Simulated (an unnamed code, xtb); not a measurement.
One start relaxed at several levels (xtb for GFN2-xTB, else the unnamed code in def2-TZVP; correlated levels with the program's default frozen cores; the unnamed code runs restricted): AsH5, start shape: trigonal bipyramidal.

```xyz
6

As     0.0000     0.0000     0.0000
H      0.4627     0.9808     1.0324
H     -0.4627    -0.9808    -1.0324
H     -0.0790     1.1015    -1.0111
H     -1.1918    -0.3273     0.8451
H      1.2708    -0.7741     0.1659
```
Charge 0, spin multiplicity 1.

Bonds are judged by distance (1.2 times the sum of covalent radii, 1.32 for bridging hydrogen, 1.5 where pieces are held stiffly; atoms across a flat four-ring of two O, N, S or halogen bridges, and doubly bridged s-block atoms, are not joined).

| level | first stationary point | lowering from it (kcal/mol) | final structure | point group | As–H bonds (Å) | lowest mode (cm⁻¹) | rough cost (core-s, shared machine) |
|---|---|---|---|---|---|---|---|
| GFN2-xTB | minimum | 0.0 | same bonds, trigonal bipyramidal | D3h | 1.479 to 1.629 | 436 | - |
| HF | minimum | 0.0 | same bonds, trigonal bipyramidal | D3h | 1.510 to 1.594 | 615 | 10 |
| r2SCAN | minimum | 0.0 | same bonds, trigonal bipyramidal | D3h | 1.529 to 1.604 | 470 | 30 |
| MP2 | minimum | 0.0 | same bonds, trigonal bipyramidal | D3h | 1.515 to 1.589 | 533 | 30 |
| CCSD(T) | minimum | 0.0 | same bonds, trigonal bipyramidal | D3h | ? | ? | 200 |

Problem. Estimate the withheld CCSD(T) entries.

Solution. 
- CCSD(T), As–H bonds (Å): 1.526 to 1.594
- CCSD(T), lowest mode (cm⁻¹): 488
